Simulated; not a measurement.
Start from `C=C[Si](N)(F)OC` and change one atom or group to get `CO[SiH](N)F`.

PBE0-D4/def2-TZVP geometries, multiplicity 1. Each molecule was computed in one conformer, which needn't be the lowest.

```csv
property,`C=C[Si](N)(F)OC`
size of the dipole moment (PBE/def2-TZVPP) / D,2.02
LUMO energy (B3LYP/def2-TZVPP) / eV,-0.62
HOMO–LUMO gap (B3LYP/def2-TZVPP) / eV,6.68
HOMO energy (ωB97M-V/def2-TZVPP) / eV,-9.88
HOMO energy (PBE/def2-TZVPP) / eV,-6.14
HOMO energy (B3LYP/def2-TZVPP) / eV,-7.30
```

Question: What does the change do to each property? (Estimate.)

Answer: the program gave:
```json
{"property": "size of the dipole moment (PBE/def2-TZVPP) / D", "`CO[SiH](N)F`": "0.88", "shift": "-1.14"}
{"property": "LUMO energy (B3LYP/def2-TZVPP) / eV", "`CO[SiH](N)F`": "0.64", "shift": "1.26"}
{"property": "HOMO–LUMO gap (B3LYP/def2-TZVPP) / eV", "`CO[SiH](N)F`": "8.29", "shift": "1.61"}
{"property": "HOMO energy (ωB97M-V/def2-TZVPP) / eV", "`CO[SiH](N)F`": "-10.35", "shift": "-0.47"}
{"property": "HOMO energy (PBE/def2-TZVPP) / eV", "`CO[SiH](N)F`": "-6.40", "shift": "-0.26"}
{"property": "HOMO energy (B3LYP/def2-TZVPP) / eV", "`CO[SiH](N)F`": "-7.65", "shift": "-0.35"}
```

With PBE0 the HOMO falls by 0.37 eV and the LUMO rises by 1.40 eV, so the gap widens by about 1.77 eV. PBE moves the HOMO by -0.26 eV and ωB97M-V by -0.47 eV. Dipoles are sizes alone; their direction can turn.

B3LYP here is the variant with VWN-RPA as its local correlation; programs differ in this.

Positive LUMOs are unbound, so they and the gaps depend on the basis.

Wall times of runs on species here (11 to 15 atoms): PBE0-D4/def2-TZVPP single point (2 runs), 1.5 to 1.9 s each on 2 to 4 threads, plus one NVIDIA H100 GPU for one of the runs; PBE0-D4/def2-TZVP vibrational analysis, 87 s on 4 threads. The processor was AMD EPYC 7R13 (where recorded). Some hosts and some GPUs were shared, so the times are rough. The program was a development build.
